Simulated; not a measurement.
A set of 12 reactions (group exchange), with CCSD(T)/CBS values in kJ/mol:

```json
{"reaction": "`CC(C)BN` + GeH₄ → `N[BH][GeH3]` + `CCC`", "ΔE": "-5.4"}
{"reaction": "`C#CC(F)CCl` + `[F][GaH][F]` → `C#[C][Ga]([F])[F]` + `FCCCl`", "ΔE": "-58.4"}
{"reaction": "`[SiH3][Se]BCl` + `CCN` → `NB[Se][SiH3]` + `CCCl`", "ΔE": "-51.6"}
{"reaction": "`C=C[Si](F)(F)F` + `CCB(F)F` → `FB(F)[Si](F)(F)F` + `C=CCC`", "ΔE": "84.7"}
{"reaction": "`CB(S)CF` + `NC(F)S` → `CB(S)C(N)F` + `FCS`", "ΔE": "-11.6"}
{"reaction": "`[AlH2][CH2][SiH2][SeH]` + `N=C(N)F` → `F[SiH2][CH2][AlH2]` + `N=C(N)[SeH]`", "ΔE": "-43.2"}
{"reaction": "`BO[SiH2]N` + `[NH2][GeH3]` → `N[SiH2][GeH2][NH2]` + `BO`", "ΔE": "97.9"}
{"reaction": "`O[SiH2][AlH2]` + SiH₄ → `[AlH2][SiH2][SiH3]` + H₂O", "ΔE": "58.1"}
{"reaction": "`[NH2][AlH][SeH]` + `C[O][GaH2]` → `C[O][GaH][SeH]` + `[NH2][AlH2]`", "ΔE": "14.0"}
{"reaction": "`BCN[SiH2]C` + `CCCS` → `BCN[SiH3]` + `CCCCS`", "ΔE": "45.0"}
{"reaction": "`C[N]1B[SiH2][AlH]1` + `[SiH3][GeH3]` → `C[SiH2][GeH3]` + `B1[NH][AlH][SiH2]1`", "ΔE": "-70.7"}
{"reaction": "`C[SiH2]CCCl` + `O[SiH](F)[AlH2]` → `O[Si](F)([AlH2])CCl` + `C[SiH2]C`", "ΔE": "-63.6"}
```

Program: an electronic-structure code. Geometries: PBE0-D4/def2-TZVP. ΔE: electronic, gas phase. CCSD(T)/CBS is the MP2 limit (def2-TZVPP, def2-QZVPP) plus CCSD(T) − MP2 in def2-TZVPP, frozen cores. This one scheme is used for every species. Functionals use def2-TZVPP. For Ga, Ge, Se outer-core shells are correlated without core-valence functions, which leaves a few kJ/mol of doubt a bond. Scalar relativity is left out up to krypton. Each species was taken in one conformer, which may not be the lowest. Close contacts that the SMILES don't draw, and that count in the energies: Se···Al 2.70 Å in `[AlH2][CH2][SiH2][SeH]`; Cl···Al 2.57 Å in `O[Si](F)([AlH2])CCl`.

Task: Give the mean, mean absolute and largest difference (level minus CCSD(T)/CBS, kJ/mol) for: r2SCAN-D4, PBE0-D4, ωB97X-V, ωB97M-V, PBE, r2SCAN, HF/def2-TZVPP, MP2/def2-TZVPP, SCS-MP2/def2-TZVPP, CCSD/def2-TZVPP, CCSD(T)/def2-TZVPP, SCS-MP2/def2-QZVPP, MP2/CBS(def2), CCSD/CBS(def2). (Best estimate.)

Result: the program gave:
```
             level  mean  mean absolute  largest
         r2SCAN-D4   1.4            4.3     14.6
           PBE0-D4   0.2            6.6     24.9
           ωB97X-V   2.4            3.2     13.3
           ωB97M-V   2.8            4.6     12.9
               PBE  -1.6            8.0    -21.4
            r2SCAN   1.3            3.9     13.7
     HF/def2-TZVPP   6.1           10.5     32.1
    MP2/def2-TZVPP   1.2            2.3      7.5
SCS-MP2/def2-TZVPP   1.8            4.8     15.1
   CCSD/def2-TZVPP   1.3            2.5      6.6
CCSD(T)/def2-TZVPP   0.5            1.6      2.9
SCS-MP2/def2-QZVPP   1.7            4.3     13.9
     MP2/CBS(def2)   0.6            2.3     -5.3
    CCSD/CBS(def2)   0.8            1.6      4.1
```

The largest T1 diagnostic in the set is 0.015, for `C[O][GaH2]` (customary mark 0.02).

CCSD(T)/CBS is a level of theory with its own doubt, and the functionals carry their triple-zeta basis error, so these figures describe this set and don't rank the functionals.

Wall-clock times of runs on species here (3 to 15 atoms): PBE0-D4/def2-TZVPP single point (48 runs), 0.2 to 7.5 s each on 2 to 4 threads, plus one NVIDIA H100 GPU for one of the runs; B97M-V/def2-TZVPP single point (38 runs), 0.55 to 18 s each on 2 to 4 threads; wB97M-V/def2-TZVPP single point (48 runs), 0.55 to 20 s each on 2 to 4 threads, plus one NVIDIA H100 GPU for one of the runs; MP2/def2-QZVPP single point (41 runs), 5.5 to 45 s each on 2 to 4 threads, plus one NVIDIA H100 GPU for one of the runs; CCSD(T)/def2-QZVPP single point (7 runs), 1.4 to 77 s each on 2 to 4 threads, plus one NVIDIA H100 GPU for one of the runs; PBE0-D4/def2-TZVP vibrational analysis (38 runs), 0.8 s to 4.8 min each on 2 to 4 threads. They ran on various AMD EPYC, Arm Neoverse and Intel Xeon processors (where recorded). Some hosts and some GPUs were shared, and the program was a development build.
